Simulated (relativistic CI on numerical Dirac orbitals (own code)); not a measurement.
## Energy levels of Bk⁶⁷⁺

Calculated at this level of theory: Dirac-Coulomb-Breit CI, separate exchange-only KLI orbitals for each configuration, QED by a radiative potential, unscaled Slater integrals (own radial code, finite nucleus).

Configuration list (outside the closed core [Ar]): 3d10.4s2, 3d10.4s.4p, 3d10.4p2, 3d10.4s.4d, 3d10.4s.4f, 3d10.4d2, 3d10.4p.4d, 3d10.4f2, 3d10.4p.4f, 3d10.4d.4f, 3d10.4s.5s, 3d10.4s.5p, 3d10.4s.5d, 3d10.4s.5f, 3d10.4s.5g, 3d10.4s.6s, 3d10.4s.6p, 3d10.4s.6d, 3d10.4s.6f, 3d9.4s2.4p, 3d10.4s.7s, 3d9.4s2.4d, 3d9.4s2.4f, 3d9.4s2.5s, 3d9.4s2.5p, 3d9.4s2.5d. Double excitations out of closed p, d and f shells are left out; levels of such configurations are missing from the list, as are those of other unlisted configurations, and high levels can miss mixing partners. These lack a partner that the ground configuration has and come out too high: 3d9.4s2.4p, 3d9.4s2.4d, 3d9.4s2.4f, 3d9.4s2.5s, 3d9.4s2.5p.

| No. | Configuration | Term | J | E (eV) | % | Landé g | jj configuration (%) |
| --- | --- | --- | --- | --- | --- | --- | --- |
| 1 | 3d10.4s2 | 1S | 0 | 0.00 | 100 |  | closed (100) |
| 2 | 3d10.4s.4p | 3P° | 0 | 144.62 | 100 |  | 4s 4p1/2 (100) |
| 3 | 3d10.4s.4p | 3P° | 1 | 156.63 | 70 | 1.337 | 4s 4p1/2 (100) |
| 4 | 3d10.4p2 | 3P | 0 | 328.68 | 68 |  | 4p1/2^2 (100) |
| 5 | 3d10.4s.4p | 3P° | 2 | 572.44 | 100 | 1.489 | 4s 4p3/2 (100) |
| 6 | 3d10.4s.4p | 1P° | 1 | 597.28 | 70 | 1.139 | 4s 4p3/2 (100) |
| 7 | 3d10.4p2 | 3P | 1 | 745.94 | 100 | 1.491 | 4p1/2 4p3/2 (100) |
| 8 | 3d10.4p2 | 1D | 2 | 747.76 | 63 | 1.150 | 4p1/2 4p3/2 (96) |
| 9 | 3d10.4s.4d | 3D | 1 | 815.21 | 100 | 0.489 | 4s 4d3/2 (100) |
| 10 | 3d10.4s.4d | 3D | 2 | 823.02 | 70 | 1.112 | 4s 4d3/2 (95) |
| 11 | 3d10.4s.4d | 3D | 3 | 900.30 | 100 | 1.323 | 4s 4d5/2 (100) |
| 12 | 3d10.4s.4d | 1D | 2 | 912.92 | 68 | 1.047 | 4s 4d5/2 (97) |
| 13 | 3d10.4p.4d | 3F° | 2 | 967.14 | 75 | 0.751 | 4p1/2 4d3/2 (100) |
| 14 | 3d10.4p.4d | 3D° | 1 | 993.91 | 51 | 0.820 | 4p1/2 4d3/2 (100) |
| 15 | 3d10.4p.4d | 3P° | 2 | 1067.11 | 48 | 1.277 | 4p1/2 4d5/2 (100) |
| 16 | 3d10.4p.4d | 3F° | 3 | 1068.05 | 48 | 1.100 | 4p1/2 4d5/2 (98) |
| 17 | 3d10.4s.4f | 3F° | 2 | 1149.27 | 100 | 0.658 | 4s 4f5/2 (100) |
| 18 | 3d10.4s.4f | 3F° | 3 | 1150.98 | 70 | 1.049 | 4s 4f5/2 (98) |
| 19 | 3d10.4s.4f | 3F° | 4 | 1174.46 | 100 | 1.241 | 4s 4f7/2 (100) |
| 20 | 3d10.4p2 | 3P | 2 | 1177.18 | 65 | 1.315 | 4p3/2^2 (99) |
| 21 | 3d10.4s.4f | 1F° | 3 | 1181.82 | 69 | 1.020 | 4s 4f7/2 (96) |
| 22 | 3d10.4p2 | 1S | 0 | 1190.10 | 68 |  | 4p3/2^2 (100) |
| 23 | 3d10.4p.4f | 3G | 3 | 1308.49 | 73 | 0.815 | 4p1/2 4f5/2 (100) |
| 24 | 3d10.4p.4f | 3F | 2 | 1318.20 | 46 | 0.874 | 4p1/2 4f5/2 (100) |
| 25 | 3d10.4p.4f | 3D | 3 | 1339.36 | 53 | 1.191 | 4p1/2 4f7/2 (100) |
| 26 | 3d10.4p.4f | 3G | 4 | 1340.71 | 43 | 1.076 | 4p1/2 4f7/2 (100) |
| 27 | 3d10.4p.4d | 3D° | 2 | 1405.95 | 52 | 1.040 | 4p3/2 4d3/2 (99) |
| 28 | 3d10.4p.4d | 3P° | 0 | 1410.68 | 100 |  | 4p3/2 4d3/2 (100) |
| 29 | 3d10.4p.4d | 3P° | 1 | 1412.61 | 58 | 1.092 | 4p3/2 4d3/2 (100) |
| 30 | 3d10.4p.4d | 3F° | 3 | 1414.00 | 50 | 1.079 | 4p3/2 4d3/2 (98) |

Energies count from the lowest computed level; ° marks odd parity. Filled j subshells are mostly left out of the jj labels.

The mean weight of the leading LS term, summed over parents, in these 30 levels is 73 %, and that of the leading jj configuration (from the same eigenvectors) 99 %, so jj coupling describes them better and the LS labels are nominal.

At this charge energies of transitions that change n are usually good to better than 1 %, and those within a shell (Δn = 0) to a few per cent.

LS names give the leading component of a level, which can be under half, so a name can repeat, a term be missing and a line seem to break the LS rules.

The calculation behind this needed 1.7 s (wall time) on one thread of Arm Neoverse V2. The host was shared with other jobs.
